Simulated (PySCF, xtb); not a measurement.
C₂H₅FO₂Si, SMILES C[Si@H](F)C(=O)O. Other conformers were not sampled.

Harmonic wavenumbers (cm⁻¹) from GFN2-xTB (xtb) at its own minimum, in rising order: 25, 109, 120, 136, 189, 298, 430, 466, 619, 639, 676, 703, 750, 803, 834, 851, 1116, 1210, 1367, 1461, 1468, 1760, 2356, 3023, 3042, 3047, 3380.

Q: What does PBE-D3(BJ)/def2-SVP run with PySCF give at its own minimum? (Estimate from the structure and the level; the computed values follow.)

A: 39, 120, 148, 170, 232, 296, 407, 475, 646, 677, 703, 742, 748, 810, 852, 908, 1126, 1217, 1299, 1375, 1379, 1744, 2192, 2982, 3086, 3091, 3532. Paired by order, the mean absolute difference is 41 cm⁻¹ and the zero-point energies are 44.1 and 44.3 kcal/mol.
